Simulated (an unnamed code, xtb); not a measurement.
## Two isomers of C4H5FN2

Structure I is `Cc1cnc(F)[nH]1`, a singlet and structure II is `FCc1c[nH]cn1`, a singlet. Both are isolated molecules in the gas phase, relaxed with r2SCAN-D4/def2-SVP; the shapes shown needn't be the lowest conformers.

I (Å):

```xyz
12

C    -2.1072    0.6131   -1.6665
C    -0.9052    0.4411   -0.8100
C     0.4463    0.4466   -1.0793
C     0.3064    0.1147    0.9980
F     0.5436   -0.0991    2.2798
N     1.1932    0.2404    0.0661
N    -0.9782    0.2210    0.5642
H    -1.7941    0.7749   -2.7072
H    -2.7161    1.4824   -1.3628
H    -2.7628   -0.2748   -1.6501
H     0.9241    0.5899   -2.0487
H    -1.8145    0.1526    1.1333
```

II (Å):

```csv
atom,x (Å),y (Å),z (Å)
C,-1.5192,2.0866,-1.0595
C,-0.8776,0.8314,-0.5740
C,-1.3105,-0.4618,-0.7822
C,0.5474,-0.4155,0.4176
F,-2.6609,1.7801,-1.7750
N,-0.3805,-1.2483,-0.1363
N,0.2736,0.8479,0.1703
H,-1.7930,2.7400,-0.2109
H,-0.8292,2.6524,-1.7121
H,-2.1663,-0.8703,-1.3132
H,-0.3894,-2.2604,-0.0854
H,1.3987,-0.7877,0.9893
```

Runs give these differences E(II) − E(I): GFN2-xTB +5.77 kcal/mol; HF/STO-3G +11.21 kcal/mol (at GFN2-xTB geometries); r2SCAN-D4/def2-SVP//GFN2-xTB +5.57 kcal/mol.

Problem. Estimate E(II) − E(I) at the level CCSD(T)/def2-SVP + ΔMP2/def2-TZVPP.

Solution. Too close to call at this level: CCSD(T)/def2-SVP + ΔMP2/def2-TZVPP gives E(II) − E(I) = +1.68 kcal/mol.

The same difference at several levels:

| level | geometry | E(II) − E(I) (kcal/mol) | departure from the last row (kcal/mol) | job, with rough time for the two |
| --- | --- | --- | --- | --- |
| GFN2-xTB | GFN2-xTB | +5.77 | +4.09 | optimisation |
| HF/STO-3G | GFN2-xTB | +11.21 | +9.53 | single point, 0.86 s |
| r2SCAN-D4/def2-SVP//GFN2-xTB | GFN2-xTB | +5.57 | +3.89 | single point, 7.2 s |
| r2SCAN-D4/def2-SVP | r2SCAN-D4/def2-SVP | +5.36 | +3.68 | optimisation, 55 s |
| HF/def2-SVP | r2SCAN-D4/def2-SVP | +3.15 | +1.47 | part of the CCSD(T) run |
| MP2/def2-SVP | r2SCAN-D4/def2-SVP | +3.82 | +2.14 | part of the CCSD(T) run |
| CCSD(T)/def2-SVP | r2SCAN-D4/def2-SVP | +3.56 | +1.88 | single point |
| CCSD(T)/def2-SVP + ΔMP2/def2-TZVPP | r2SCAN-D4/def2-SVP | +1.68 |  | single point, 1.9 min |

As drawn, both hold the same kinds of bond in the same numbers. Structure I has 1 methyl group, II 0.

The largest departure from CCSD(T)/def2-SVP + ΔMP2/def2-TZVPP is that of HF/STO-3G, 9.53 kcal/mol. The last row adds to CCSD(T) the change of the MP2 difference between the two basis sets, here −1.88 kcal/mol.

With thermal terms from frequencies at re-optimised GFN2-xTB minima (ideal gas, soft modes damped towards free rotors, one conformer each, 298.15 K, 1 atm): on the last row, ΔE + ΔZPE = +1.68, ΔH = +1.57, ΔG = +1.60 kcal/mol.

The correlated steps freeze 7 core orbitals. Codes used: unnamed code, xtb 6.7.1; the last row on 2 threads of Intel(R) Xeon(R) Processor @ 2.70GHz on a shared host.

Wall times with 12 atoms in the input: unnamed code (10 runs), 0.35 to 39 s each. They ran on 2 threads of Intel Xeon at 2.7 GHz. The machines were shared, and the unnamed code was a development build.
